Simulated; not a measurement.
## Interaction energy ladder

The pair of F⁻ (SMILES [F-], atom 1) and C$_{2}$H$_{3}$N (SMILES CC#N, atoms 2–7), both closed shells, in one local arrangement (a lower one may exist), relaxed at PBE0-D4/def2-TZVPD:

```tsv
atom	x (Å)	y (Å)	z (Å)
F1	-0.9708	1.2520	-1.7929
C2	-0.0989	0.1677	0.3593
C3	0.7146	-1.0018	0.2362
N4	1.3709	-1.9475	0.1076
H5	-0.9915	-0.0660	0.9470
H6	0.4634	0.9540	0.8715
H7	-0.4876	0.6416	-0.7285
```

Program: an electronic-structure code. Basis: def2-TZVPPD, with def2-QZVPPD for the basis limit. Cores are frozen in the correlated methods. B3LYP uses VWN-RPA correlation. Extrapolation: Hartree–Fock as exp(−7.88 √X), correlation as X^−2.97. Interaction energies count from these two fragments, frozen as in the pair, with the counterpoise correction; negative means bound.

Q: What is the interaction energy by CCSD(T) at an estimated basis limit (MP2 extrapolated from triple and quadruple zeta, plus CCSD(T) − MP2 in triple zeta)? (Judge from chemistry; the value comes from the calculation.)

A: The calculation gives: -31.16 kcal/mol. Hartree–Fock alone gives -27.53 kcal/mol at the basis limit. It counts from the two fragments frozen as in the pair.

The same quantity by other methods in triple zeta, and each one's difference from that estimate:
```tsv
method	E_int (kcal/mol)	difference
PBE-D4	-34.77	-3.60
revPBE-D4	-32.82	-1.66
BLYP-D4	-31.59	-0.43
r2SCAN-D4	-35.95	-4.79
B97M-V	-33.09	-1.93
PBE0-D4	-35.19	-4.02
B3LYP-D4	-32.74	-1.57
HSE06-D4	-35.29	-4.13
wB97X-V	-31.85	-0.69
wB97M-V	-32.27	-1.10
B2PLYP	-30.73	0.43
HF	-27.33	3.83
MP2	-29.78	1.38
CCSD	-28.90	2.26
CCSD(T)	-29.55	1.61
```
Differences are method less estimate.

Q: Which atoms make the shortest contact between the fragments?

A: F1 and H7, 1.32 Å apart.

Energy to bend the free fragments (PBE0-D4 minima) into their shapes in the pair, CCSD(T)/def2-TZVPPD: C$_{2}$H$_{3}$N 7.85 kcal/mol. This must be added to the interaction energy to get the binding energy from relaxed fragments.

Basis-set superposition shift (counterpoise-corrected less uncorrected): CCSD(T) 1.48; MP2 1.48; HF 0.04; PBE0-D4 0.07; wB97M-V 0.05 kcal/mol.

T1 diagnostic: at most 0.023.

For scale, one of the runs: CCSD(T)/def2-TZVPPD, 202 basis functions, launched by `dft run in.yaml --threads 4 --pin off --events-out ev --progress --plain --max-ram 9574MiB`. The run took 16 s on 4 CPU threads of an Arm Neoverse V1 (shared host), with 1.9 GiB of host memory at its peak.
